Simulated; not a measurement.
Reactions of CH5BF2Si (`BC(F)[SiH2]F`).

Calculated with an electronic-structure code (gas phase, PBE0-D4/def2-TZVP geometries, no zero-point term in ΔE). CCSD(T)/CBS is the MP2 limit (def2-TZVPP, def2-QZVPP) plus CCSD(T) − MP2 in def2-TZVPP, frozen cores. This one scheme is used for every species. Functionals use def2-TZVPP. Each species was taken in one conformer, which may not be the lowest. Close contacts that the SMILES don't draw, and that count in the energies: Cl···B 2.15 Å in `BC(F)Cl`.

| reaction | MP2/CBS(def2) (kJ/mol) | ωB97M-V (kJ/mol) |
| --- | --- | --- |
| `BC(F)[SiH2]F` + `O=CO` → `BC(F)OC=O` + `F[SiH3]` | 74 | 72 |
| `BC(F)[SiH2]F` + `[OH][Al]([OH])[F]` → `B[O][Al]([OH])[F]` + `FC[SiH2]F` | -120 | -118 |
| `BC(F)[SiH2]F` + `CO[SiH2]N` → `BN[SiH2]OC` + `FC[SiH2]F` | -116 | -112 |
| `BC(F)[SiH2]F` + `N[SiH2]CO` → `BN[SiH2]CO` + `FC[SiH2]F` | -117 | -113 |
| `BC(F)[SiH2]F` + `C[O][AlH][NH2]` → `B[NH][AlH][O]C` + `FC[SiH2]F` | -107 | -106 |
| `BC(F)[SiH2]F` + `O[SiH]([SiH3])Cl` → `BO[SiH]([SiH3])Cl` + `FC[SiH2]F` | -116 | -112 |
| `BC(F)[SiH2]F` + `BNC` → `BN(B)C` + `FC[SiH2]F` | -84 | -75 |
| `BC(F)[SiH2]F` + HCl → `BC(F)Cl` + `F[SiH3]` | 43 | 45 |

Give the CCSD(T)/CBS values in the same order. (An estimate is asked.)

The calculation gave: 69, -120, -116, -117, -107, -116, -80, 46 kJ/mol.

Largest T1 diagnostic: 0.016, for `O=CO`.

Wall-clock times of runs on species here (2 to 13 atoms): PBE0-D4/def2-TZVPP single point (19 runs), 0.2 to 6 s each; PBE0-D4/def2-TZVP vibrational analysis (12 runs), 1.5 s to 3.2 min each. They ran on 2 to 4 threads of various AMD EPYC, Arm Neoverse and Intel Xeon processors (where recorded). Some hosts were shared with other jobs. The program was a development build.
